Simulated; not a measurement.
H4OSiSnZn. The species carries charge 0 and has multiplicity 1. Sn takes the def2 core potential.

Z-matrix (Å, degrees):
```
Sn
Zn 1 2.850
O 1 1.992 2 40.1
Si 1 2.622 2 51.2 3 180.0
H 1 1.710 2 122.7 3 -80.1
H 1 1.710 2 122.7 3 80.1
H 4 1.487 1 116.8 2 113.7
H 4 1.487 1 116.8 2 -113.7
```

**Question.** List the harmonic frequencies (cm⁻¹, unscaled) at PBE0-D4/def2-TZVP. (An estimate is asked.)

**Answer.** The calculation gave: 120, 182, 240, 291, 345, 390, 459, 494, 552, 570, 597, 649, 696, 909, 1918, 1923, 2207, 2228.

**Question.** Is this a minimum?

**Answer.** Yes, all 18 modes are real.

**Question.** Give the ideal-gas thermochemistry at 298.15 K and 1 bar (rigid rotor, harmonic oscillator; point group Cs, symmetry number 1).

**Answer.** Zero-point energy 88.3 kJ/mol; H(298) − E = 109.3 kJ/mol; entropy 358.2 J/(mol·K), of which translation 176.8, rotation 120.1, vibration 61.3; G(298) − E = 2.5 kJ/mol.

Wall times of runs on this molecule (8 atoms): PBE0-D4/def2-TZVP relaxation, 29 s; PBE0-D4/def2-TZVP vibrational analysis, 1.9 min. They ran on 4 threads of Arm Neoverse V2. The hosts were shared, and the program was a development build.
